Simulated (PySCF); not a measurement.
Molecule: `InChI=1S/CH3FO2Si/c2-5-4-1-3/h1H,5H2`.

Geometry (Å), atoms numbered from 1 in this order:
```xyz
8

O     1.4434   -1.0421   -0.5296
C     1.4898    0.0851   -0.1171
O     0.4130    0.7790    0.2317
Si   -1.0821   -0.0404    0.0827
F    -2.1382    1.0592    0.6099
H     2.4221    0.6704    0.0157
H    -1.1231   -1.2044    0.9931
H    -1.3698   -0.3259   -1.3388
```

Spin–spin couplings on one PBE0-D3(BJ)/def2-SVP geometry, PySCF, gas phase, non-relativistic, equivalent pairs averaged; isotopes 29Si, 19F, 1H, 13C, 17O; functional B3LYP.

How do the couplings (Hz) change with the basis set? Times are CPU seconds on shared hosts with different chips, so compare them loosely. Far from the basis limit: pcJ-0, 6-31G*, def2-TZVP, cc-pVTZ.

Results:


```
    basis set  functions  1J(Si4,F5)  1J(Si4,H7)  1J(C2,H6)  1J(O1,C2)  1J(C2,O3)  1J(O3,Si4)  2J(H7,H8)  core-s
        pcJ-0         78       678.3      -287.0      207.5       57.2       48.9       -36.2       36.4     7.9
       6-31G*         80       275.6      -249.4      216.3        7.8       17.9       -12.4       32.5      15
        pcJ-1        169       419.0      -311.3      233.6       28.0       34.5       -27.4       38.0      24
    def2-TZVP        179       380.3      -245.9      222.8       31.4       37.3       -24.4       31.6      43
      cc-pVTZ        196       351.4      -230.8      209.4       14.3       32.1       -19.6       30.7      48
aug-cc-pVTZ-J        312       402.6      -312.1      238.7       28.8       35.3       -26.0       40.4     130
        pcJ-2        330       408.0      -313.0      235.9       28.8       35.1       -26.4       39.7     130
```

The Fermi-contact term samples the wavefunction at the nucleus, which is why sets with added tight s functions (names with J) are made for couplings.

Hardware for the timed runs behind this: one thread of Arm Neoverse N1 or Arm Neoverse V1. The machines were shared with other jobs.
